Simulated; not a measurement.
Values are calculated unless marked as measured or tabulated.
All-electron atom: Fr7+ in [Hg]. Level of theory: Dirac Kohn-Sham, LDA (Slater exchange, Perdew-Wang correlation), spin-unpolarised, spherical densities, point nucleus (a radial shooting solver on a logarithmic mesh with Libxc functionals).

Radial electron density D(r) = 4 pi r^2 rho(r):

r (bohr)  D(r) (e/bohr)
0.002167          46.47
0.002503          54.73
0.00289           63.89
0.003338          73.80
0.003886          84.84
0.004488          95.46
0.005183          105.7
0.006034          115.6
0.006968          123.2
0.008047          128.5
0.009294          131.0
0.01082           130.4
0.0125            127.2
0.01443           122.4
0.0168            117.6
0.0194            115.4
0.02241           117.6
0.02588           125.1
0.03012           137.9
0.03479           151.7
0.04018           162.4
0.04677           165.8
0.05402           159.8
0.06239           147.6
0.07205           136.2
0.08388           133.2
0.09687           141.2
0.1119            153.6
0.1302            158.5
0.1504            146.8
0.1737            122.9
0.2006            101.0
0.2335            94.24
0.2697            102.4
0.3115            110.5
0.3626            104.2
0.4188            83.54
0.4836            59.50
0.5585            42.53
0.6502            34.60
0.7509            31.52
0.8673            27.66
1.01              21.37
1.166             14.83
1.347             9.335
1.555             5.404
1.81              2.728
2.091             1.233
2.415            0.4552
2.811            0.1196
3.247           0.02426
3.749          0.003373
4.33          0.0003031

D(r) has 4 maxima, at r = 0.00975, 0.0457, 0.127, 0.319 bohr, and minima at 0.0196, 0.0806, 0.228 bohr, inside which lie 2.05, 10.95, 30.14 electrons.

Cost: the calculation behind this took 0.25 s of wall time on one thread (processor not recorded).
